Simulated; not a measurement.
`S=C[CH2][GeH3]` + `[GeH3][TeH]` → `[GeH3][Te][GeH3]` + `CC=S` at 500 K and 1 bar (ligand exchange at a Ge–C bond).

Isolated molecules relaxed with PBE0-D4/def2-TZVP; ΔE leaves out vibrations. CCSD(T)/CBS is the MP2 limit (def2-TZVPP, def2-QZVPP) plus CCSD(T) − MP2 in def2-TZVPP, frozen cores. Elements past krypton have def2 core potentials. For Ge, Te outer-core shells are correlated without core-valence functions, which leaves a few kJ/mol of doubt a bond. Scalar relativity is left out up to krypton. Each species was taken in one conformer, which may not be the lowest.

```tsv
species	CCSD(T)/CBS energy (Eh)	H − E (kJ/mol)	S (J/(mol·K))
`S=C[CH2][GeH3]`	-2553.57019	220.1	397.9
`[GeH3][TeH]`	-2346.24724	110.0	352.4
`[GeH3][Te][GeH3]`	-4423.58669	171.3	448.7
`CC=S`	-476.26007	167.9	307.9
```

H − E and S are ideal-gas, rigid-rotor, harmonic terms from PBE0-D4/def2-TZVP, for one conformer and one mirror image of each species. 1 Eh = 2625.50 kJ/mol, R = 8.31446 J/(mol·K).

Problem. By hand: ΔE, ΔH, ΔS and ΔG.

Solution. ΔE = (-4423.58669) + (-476.26007) − (-2553.57019) − (-2346.24724) = -0.02933 Eh = -77.0 kJ/mol. Δ(H − E) = 171.3 + 167.9 − 220.1 − 110.0 = 9.1, so ΔH = -67.9 kJ/mol. ΔS = 448.7 + 307.9 − 397.9 − 352.4 = 6.3 J/(mol·K). ΔG = -67.9 − 500 × (6.3)/1000 = -71.1 kJ/mol.

Problem. By hand: the equilibrium constant, and the temperature at which ΔG would vanish if ΔH and ΔS stayed fixed.

Solution. log₁₀ K = −ΔG/(RT ln 10) = 7.4. ΔH and −TΔS have one sign here, so there is no such temperature.

The number of gas molecules stays the same, so ΔS is small and ΔH decides. A doubt of 5 kJ/mol in ΔE shifts log₁₀ K by 0.5 here. Other conformers and mirror images would add mixing entropy, several J/(mol·K) or more a flexible species. Modes under 60 cm⁻¹, often nearly free rotors, make the harmonic entropy too high. These are equilibria of isolated gas molecules and say nothing of rates. Largest T1 diagnostic: 0.016 (customary marks: 0.02 for closed shells, 0.045 for open ones).

ΔS is within the doubt of such terms, so its sign, and with it that verdict, could turn.

Wall-clock times of runs on species here (6 to 10 atoms): PBE0-D4/def2-TZVPP single point (4 runs), 1 to 5.5 s each; MP2/def2-QZVPP single point (4 runs), 7 to 40 s each; PBE0-D4/def2-TZVP relaxation (4 runs), 6 to 41 s each; CCSD(T)/def2-TZVPP single point (4 runs), 10 s to 3.7 min each; PBE0-D4/def2-TZVP vibrational analysis (4 runs), 28 s to 2 min each. They ran on 2 to 4 threads of Arm Neoverse N1 or Arm Neoverse V1 (where recorded). Some hosts were shared, so the times are rough. The program was a development build.
